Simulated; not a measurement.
Gas-phase electronic energies from the program, PBE0-D4/def2-TZVP geometries. CCSD(T)/CBS is the MP2 limit (def2-TZVPP, def2-QZVPP) plus CCSD(T) − MP2 in def2-TZVPP, frozen cores. This one scheme is used for every species. Functionals use def2-TZVPP. B3LYP here is the variant with VWN-RPA as its local correlation; programs differ in this. Elements past krypton have def2 core potentials. For Sn outer-core shells are correlated without core-valence functions, which leaves a few kJ/mol of doubt a bond. One conformer a species, not always the lowest.

Reaction (formal exchange of groups at the Sn–O bond): `[OH][SnH3]` + `CBCl` → `ClB[CH2][SnH3]` + H₂O

```csv
level,ΔE (kJ/mol)
r2SCAN,13.9
B3LYP,21.9
```

(1) What does CCSD(T)/CBS give? (An estimate is asked.)

Largest T1 diagnostic among the species: 0.014.

## Answers

(1) Computed: +2.3 kJ/mol. The listed levels differ from it by 11.6, 19.6 kJ/mol.

The D4 term adds −9.6 kJ/mol with B3LYP and −5.4 kJ/mol with PBE0; it sums over pairs of atoms, weighted by their polarisabilities, and B3LYP, whose exchange is more repulsive, gets the larger term. From PBE to PBE0 (25 % exact exchange), in def2-TZVPP and without D4, ΔE moves by −3.3 kJ/mol. In def2-TZVPP, CCSD(T) changes the Hartree–Fock value by −26.0 kJ/mol (the triples alone add −2.9 kJ/mol) and MP2 changes it by −30.9 kJ/mol.

CCSD(T)/CBS has its own doubt, a few kJ/mol and more with outer-core shells, so smaller differences from it don't rank the levels.

Wall-clock times of runs on species here (3 to 10 atoms): PBE0-D4/def2-TZVPP single point (4 runs), 0.2 to 2.9 s each; CCSD(T)/def2-TZVPP single point (4 runs), 0.3 s to 2.5 min each; MP2/def2-QZVPP single point (2 runs), 9 to 18 s each; CCSD(T)/def2-QZVPP single point (2 runs), 1.4 s to 1.9 min each. They ran on 2 to 4 threads of Arm Neoverse V1 (where recorded). Some hosts were shared, so the times are rough. The program was a development build.
